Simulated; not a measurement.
Trial structure: C3H11Si3 (intended: SMILES C1[SiH]C[SiH2]C[SiH2]1), positions of C1 and Si4 exchanged; pre-relaxed with GFN2-xTB. The geometry shown is the pre-relaxed one.

```xyz
17

C      0.1482    -0.4791     1.4114
Si     1.7948    -0.6634    -0.9825
C      0.9014    -1.4683     0.5113
Si     0.3152     0.7335    -2.0406
C     -1.2170    -0.0409     0.8707
Si    -1.2123     1.3648    -0.4217
H     -0.3276     0.0058    -3.1501
H      0.9446     1.8875    -2.6983
H      3.0311    -0.0801    -0.4218
H      0.1974    -2.2333     0.1754
H      1.6415    -1.9895     1.1228
H      0.7714     0.4004     1.6021
H     -0.0122    -0.9663     2.3800
H     -1.7312    -0.9173     0.4676
H     -1.8227     0.2929     1.7169
H     -0.8115     2.5922     0.2839
H     -2.6111     1.5612    -0.8270
```
Charge 0, spin multiplicity 2.

### Question
Describe the outcome of relaxing it with B3LYP (VWN5)/def2-SVP, unrestricted.

### Answer
After 11 energy evaluations the energy has fallen by 4.43 kcal/mol and it keeps the bonding that the shown geometry already has (SMILES C1C[SiH][SiH2][SiH2]C1), which is not the intended one. The end point (C1): minimum.

Final geometry:
Bond lengths (Å): C1–C3 1.549, C1–C5 1.544, C1–H12 1.105, C1–H13 1.106, Si2–C3 1.918, Si2–Si4 2.347, Si2–H9 1.503, C3–H10 1.105, C3–H11 1.104, Si4–Si6 2.362, Si4–H7 1.497, Si4–H8 1.494, C5–Si6 1.910, C5–H14 1.106, C5–H15 1.105, Si6–H16 1.497, Si6–H17 1.497; angles (°): C3–C1–C5 115.9, C3–C1–H12 109.7, C3–C1–H13 107.5, C5–C1–H12 109.8, C5–C1–H13 108.0, H12–C1–H13 105.3, C3–Si2–Si4 108.6, C3–Si2–H9 108.9, Si4–Si2–H9 111.0, C1–C3–Si2 117.1, C1–C3–H10 109.6, C1–C3–H11 109.0, Si2–C3–H10 108.4, Si2–C3–H11 106.5, H10–C3–H11 105.6, Si2–Si4–Si6 98.9, Si2–Si4–H7 110.3, Si2–Si4–H8 114.0, Si6–Si4–H7 110.1, Si6–Si4–H8 114.6, H7–Si4–H8 108.7, C1–C5–Si6 117.8, C1–C5–H14 109.8, C1–C5–H15 109.0, Si6–C5–H14 108.2, Si6–C5–H15 105.8, H14–C5–H15 105.4, Si4–Si6–C5 107.8, Si4–Si6–H16 108.4, Si4–Si6–H17 114.0, C5–Si6–H16 109.3, C5–Si6–H17 109.2, H16–Si6–H17 108.0.

Another start of this set ends 18.6 kcal/mol lower at this level (the intended structure, SMILES C1[SiH]C[SiH2]C[SiH2]1; Cs). At the end point <S²> = 0.75. Bonds are judged by distance (1.2 times the sum of covalent radii, 1.32 for bridging hydrogen, 1.5 where pieces are held stiffly; atoms across a flat four-ring of two O, N, S or halogen bridges, and doubly bridged s-block atoms, are not joined).

The first relaxation and Hessian took roughly 27 core-minutes.
